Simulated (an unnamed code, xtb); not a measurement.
One start, two levels: B(Me)3 (intended: SMILES CB(C)C), positions of B1 and C6 exchanged.

```xyz
13

B      1.0633     0.3683     1.1113
C     -0.0617     0.8314    -1.3371
H      0.9288     1.0676    -1.7222
H     -0.5411     1.7913    -1.1397
H     -0.6286     0.3518    -2.1317
C     -0.0027     0.0050     0.0056
H      1.8322    -0.4051     1.1305
H      0.6322     0.3812     2.1107
H      1.5689     1.3171     0.9487
C     -1.0035    -1.1936     0.2333
H     -0.9713    -1.6217     1.2326
H     -0.7848    -1.9961    -0.4717
H     -2.0317    -0.8972     0.0298
```
Charge 0, spin multiplicity 1.

With GFN2-xTB as run in xtb the first stationary point (minimum) lies 53.5 kcal/mol below the start; H7 moves from B1 to C6, giving an isomer of the intended structure (against the intended bonds: lost B1–C2, B1–C10, C6–H8, C6–H9; formed B1–H8, B1–H9, C2–C6, C6–C10), SMILES BC(C)C; point group Cs.

Task: What does PBE0/def2-TZVP, restricted as run in the unnamed code give from the same start?

Result: The same connectivity: the first stationary point (minimum) lies 57.9 kcal/mol below the start; H7 moves from B1 to C6, giving an isomer of the intended structure (against the intended bonds: lost B1–C2, B1–C10, C6–H8, C6–H9; formed B1–H8, B1–H9, C2–C6, C6–C10), SMILES BC(C)C; point group Cs.
Bond lengths (Å): B1–C6 1.546, B1–H8 1.200, B1–H9 1.200, C2–H3 1.092, C2–H4 1.094, C2–H5 1.094, C2–C6 1.525, C6–H7 1.120, C6–C10 1.525, C10–H11 1.092, C10–H12 1.094, C10–H13 1.094; angles (°): C6–B1–H8 120.5, C6–B1–H9 120.5, H8–B1–H9 118.7, H3–C2–H4 107.5, H3–C2–H5 108.2, H3–C2–C6 111.7, H4–C2–H5 107.2, H4–C2–C6 110.5, H5–C2–C6 111.6, B1–C6–C2 117.0, B1–C6–H7 93.6, B1–C6–C10 117.0, C2–C6–H7 107.1, C2–C6–C10 112.4 (the first ones only). PBE0: Another start of this set ends 28.5 kcal/mol lower at this level (the intended structure, SMILES CB(C)C; C1). Bonds are judged by distance (1.2 times the sum of covalent radii, 1.32 for bridging hydrogen, 1.5 where pieces are held stiffly; atoms across a flat four-ring of two O, N, S or halogen bridges, and doubly bridged s-block atoms, are not joined).
